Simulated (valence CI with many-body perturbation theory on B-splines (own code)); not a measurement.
# Hyperfine factors and g values of Fm⁴⁹⁺

Computed by configuration interaction combined with many-body perturbation theory (CI+MBPT): five valence electrons over a frozen Dirac-Fock core [Kr] 4d10, radial functions for each j: 7 s, 7 p, 7 d, 7 f, 4 g, 2 h, with the one-electron correlation potential Σ1, the two-electron term Σ2, the three-electron term Σ3, Breit, model QED; selected CI, second order for the rest, scaled by the run's own slope (own B-spline code, finite nucleus).

The last digits are not significant, and no measured levels were compared; by estimate large intervals hold to a few tenths of a per cent, small ones and those within an open d or f shell to about a per cent. Among the levels kept, up to 920 cm⁻¹ of a level comes from second order outside the variational space, and about a tenth of that is noise between levels of different J, which matters for small intervals. Only levels of the ground parity were solved; by the run's estimate the other parity begins above the list, which can be wrong where configurations are misplaced.

A/g_I is the dipole constant over the nuclear g factor μ/I (μ in nuclear magnetons, uniformly magnetised nucleus), B/Q the quadrupole constant per barn. Both hold the static response of the core; the bare values leave it out. Large factors of s and p1/2 electrons are usually good to 5 to 10 %; those of open d and f shells near neutrality can be off by tens of per cent, and small factors of p3/2, d and f electrons come from cancelling terms and can be off by a factor of two or in sign, in half-filled shells by more. B is blank for J = 1/2, where it vanishes, and for nearly pure S terms. Energies count from the lowest level.

Levels are named by their leading jj configuration (3d3/2^4 stands for four electrons in 3d with j = 3/2), which in mixed levels can hold well under half, so a name can repeat and another be missing. Letters in brackets count levels of one name in rising energy.

```tsv
Level	E (cm⁻¹)	g	A/g_I (MHz)	A/g_I bare	B/Q (MHz/b)	B/Q bare
(4f5/2^5) J=5/2	0	0.746	18500	17800	-18400	-16800
(4f5/2^4 4f7/2) J=7/2 [a]	146790	0.970	12600	12700	-15300	-14000
(4f5/2^4 4f7/2) J=5/2 [a]	159130	0.908	14900	14900	-10900	-9770
(4f5/2^4 4f7/2) J=3/2 [a]	166590	0.838	17700	17600	-5390	-4770
(4f5/2^4 4f7/2) J=1/2	182490	-0.079	41500	37800		
(4f5/2^4 4f7/2) J=15/2	191200	0.990	13100	13400	4340	3520
(4f5/2^4 4f7/2) J=9/2 [a]	196000	1.003	12400	12800	-7470	-6920
(4f5/2^4 4f7/2) J=11/2 [a]	209100	1.001	12800	13200	-1540	-1570
(4f5/2^4 4f7/2) J=13/2	214730	0.992	13000	13400	-1470	-1600
(4f5/2^4 4f7/2) J=7/2 [b]	225880	1.076	10800	11400	922	782
(4f5/2^4 4f7/2) J=9/2 [b]	248870	1.083	10900	11700	12500	11200
(4f5/2^4 4f7/2) J=5/2 [b]	266770	1.258	6530	7950	2340	2000
(4f5/2^4 4f7/2) J=11/2 [b]	276470	1.112	10600	11500	23400	21000
(4f5/2^4 4f7/2) J=3/2 [b]	288080	1.511	-889	1400	10100	9020
(4f5/2^3 4f7/2^2) J=9/2 [a]	326740	1.022	10900	11100	-11700	-10700
(4f5/2^3 4f7/2^2) J=5/2 [a]	333910	0.909	15200	15200	-12600	-11400
(4f5/2^3 4f7/2^2) J=15/2 [a]	342430	1.058	11300	11900	-3060	-3100
(4f5/2^3 4f7/2^2) J=3/2 [a]	345300	0.755	18500	17900	238	139
(4f5/2^3 4f7/2^2) J=11/2 [a]	345980	1.039	11100	11500	-8450	-7750
(4f5/2^3 4f7/2^2) J=7/2 [a]	349440	1.037	10200	10500	341	315
(4f5/2^3 4f7/2^2) J=1/2 [a]	350800	0.209	38400	36400		
(4f5/2^3 4f7/2^2) J=13/2 [a]	352520	1.048	11300	11800	-6400	-5960
(4f5/2^3 4f7/2^2) J=17/2 [a]	359210	1.016	12000	12400	11700	10400
(4f5/2^3 4f7/2^2) J=7/2 [b]	369550	1.180	8720	9870	15500	13900
(4f5/2^3 4f7/2^2) J=5/2 [b]	373720	1.139	7620	8290	1900	1780
(4f5/2^3 4f7/2^2) J=7/2 [c]	376500	1.094	11000	11800	5540	4950
(4f5/2^3 4f7/2^2) J=9/2 [b]	379550	1.078	10100	10700	10400	9330
(4f5/2^3 4f7/2^2) J=15/2 [b]	385480	1.002	12400	12700	2080	1850
(4f5/2^3 4f7/2^2) J=19/2	388230	1.027	12000	12400	17700	15800
(4f5/2^3 4f7/2^2) J=9/2 [c]	388330	1.033	11700	12100	-1050	-991
(4f5/2^3 4f7/2^2) J=21/2	390050	1.030	12000	12500	23600	21100
(4f5/2^3 4f7/2^2) J=3/2 [b]	390230	1.554	-5580	-3640	7950	7140
(4f5/2^3 4f7/2^2) J=11/2 [b]	395170	1.023	12200	12700	-1470	-1400
(4f5/2^3 4f7/2^2) J=17/2 [b]	395370	0.998	12800	13200	-296	-260
(4f5/2^3 4f7/2^2) J=13/2 [b]	396950	0.998	13000	13400	-1370	-1240
(4f5/2^3 4f7/2^2) J=13/2 [c]	401330	1.017	12000	12400	1310	1160
(4f5/2^3 4f7/2^2) J=11/2 [c]	410190	1.108	9510	10200	21000	18900
(4f5/2^3 4f7/2^2) J=9/2 [d]	410430	1.054	11600	12200	1800	1580
(4f5/2^3 4f7/2^2) J=5/2 [c]	412220	0.845	17100	16900	8540	7650
(4f5/2^3 4f7/2^2) J=15/2 [c]	425340	1.067	10900	11500	7320	6340
```

Time and hardware: the run behind this took 4.7 min on one thread of Intel Xeon at 2.3 GHz. The host was shared with other jobs.
